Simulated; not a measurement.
All-electron atom: the gadolinium ion Gd42+ in [Ar] 3d3 4d1 (not the ground configuration). Calculated with a radial shooting solver on a logarithmic mesh with Libxc functionals: Dirac Kohn-Sham, LDA (Slater exchange, Perdew-Zunger correlation), spin-unpolarised, spherical densities, point nucleus; open shells are shared between the two j in proportion to 2j + 1.

Radial electron density D(r) = 4 pi r^2 rho(r):

r (bohr)   D(r) (e/bohr)
0.000784           2.790
0.0009966          4.150
0.001257           6.050
0.001598           8.853
0.002031           12.80
0.002582           18.23
0.003256           25.21
0.00414            34.41
0.005263           45.58
0.006637           57.68
0.008437           70.24
0.01073            80.72
0.01363            86.66
0.0172             86.63
0.02186            81.80
0.02779            77.07
0.03505            79.16
0.04455            90.91
0.05664            104.7
0.072              104.9
0.0908             85.86
0.1154             61.70
0.1467             55.23
0.1851             61.14
0.2352             53.85
0.2991             30.00
0.3802             11.12
0.4794             4.054
0.6095             1.342
0.7748            0.2326
0.9771           0.01600
1.242          0.0002751

D(r) has 3 maxima, at r = 0.0153, 0.0644, 0.193 bohr, and minima at 0.0296, 0.140 bohr, inside which lie 2.02, 11.06 electrons.

Time and hardware: the calculation behind this took 0.1 s of wall time on one thread (processor not recorded).
